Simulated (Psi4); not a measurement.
Psi4 was given this input:
```
memory 2 GB

molecule {
1 1
  P    -0.00000000   -0.00000000   -1.02596741
  P     0.00000000    0.00000000    0.87502951
  H     0.00000000    0.00000000    2.26406841
}

set basis sto-3g

energy('b97m-v')
print_variables()
```

What is the computed total energy (B97M-V/STO-3G in Psi4 1.11)?

-675.2138 Eh

Predict the nuclear repulsion energy from B97M-V/STO-3G.

70.7600 Eh

Predict the number of basis functions from B97M-V/STO-3G.

19
